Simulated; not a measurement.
Values are calculated unless marked as measured or tabulated.
All-electron atom: Tm2+ in [Xe] 4f13. Level of theory: scalar-relativistic Kohn-Sham, PBEsol, spin-polarised, spherical densities, point nucleus; open shells are filled with parallel spins first (spin-orbit coupling, left out, can overturn this in heavy ions) (a radial shooting solver on a logarithmic mesh with Libxc functionals).

Local quantities along the radius. ELF = 1/(1 + alpha^2) is the electron localisation function; alpha = (tau - tau_W)/tau_unif compares the Pauli kinetic energy density with that of the uniform gas (summed over spins); r v_xc is r times the local exchange-correlation potential of spin up (hartree bohr); s = |grad rho|/(2 (3 pi^2)^(1/3) rho^(4/3)) is the reduced gradient; 4 pi r^2 rho is in e/bohr. tau is taken from the large components.

r (bohr)    ELF    alpha   r v_xc       s  4 pi r^2 rho
0.001148  0.999  0.02403  -0.1130  0.8095         7.050
0.001555  0.999  0.02565  -0.1352  0.7080         11.26
0.002108  0.999  0.02848  -0.1647  0.6376         17.63
0.002857  0.999  0.03324  -0.2022  0.5927         26.85
0.003872  0.998  0.04133  -0.2480  0.5698         39.42
0.005247  0.997  0.05572  -0.3014  0.5676         55.08
0.007111  0.993  0.08324  -0.3600  0.5862         72.02
0.009638  0.980   0.1414  -0.4190  0.6264         86.37
0.01306   0.928   0.2776  -0.4705  0.6837         93.11
0.0177    0.729   0.6090  -0.5071  0.7253         89.95
0.02399   0.407    1.206  -0.5326  0.6449         83.11
0.03251   0.348    1.368  -0.5903  0.3989         86.93
0.04407   0.585   0.8423  -0.7250  0.2802         107.6
0.05972   0.743   0.5882  -0.8526  0.3659         124.5
0.08094   0.592   0.8303  -0.8988  0.4851         112.3
0.1088    0.343    1.385  -0.9106  0.3690         94.79
0.1475    0.563   0.8816   -1.087  0.2162         106.6
0.1999    0.730   0.6089   -1.214  0.3957         104.8
0.2709    0.365    1.319   -1.103  0.5556         63.94
0.3671    0.380    1.278   -1.191  0.1734         54.73
0.4975    0.712   0.6364   -1.407  0.2957         61.81
0.6743    0.556   0.8928   -1.338  0.5374         39.47
0.9139    0.336    1.404   -1.174  0.5570         19.77
1.239     0.512   0.9764   -1.149  0.5517         12.26
1.679     0.555   0.8960   -1.028  0.8986         6.048
2.275     0.245    1.756  -0.7264   1.752         1.682
3.083     0.020    6.996  -0.4573   3.947        0.2401
4.178     0.000    50.06  -0.2901   10.31       0.01784
5.663     0.000    437.0  -0.1193   31.77     0.0007320

On this mesh the ELF has minima near r = 0.028, 0.11, 0.32, 0.91 bohr, which separate the shells, and maxima near 0.060 (0.74), 0.20 (0.73), 0.50 (0.71), 1.4 (0.58).

Self-consistent cycle (total energy in hartree, residual of the potential): 1: -13542.96241, 1e+01; 2: -13559.65647, 6e+00; 3: -13561.89228, 2e+00; 4: -13561.19213, 3e+00; 5: -13562.49269, 3e-01; 6: -13562.50430, 3e-01; 7: -13562.51628, 1e-01; 8: -13562.52019, 3e-02; 9: -13562.52042, 3e-03; 10: -13562.52042, 4e-04; 11: -13562.52042, 2e-04; 12: -13562.52042, 5e-06; 13: -13562.52042, 1e-06; 14: -13562.52042, 2e-08; 15: -13562.52042, 1e-07; 16: -13562.52042, 4e-09.

Timing: the run behind this took 0.3 s of wall time on one thread (processor not recorded).
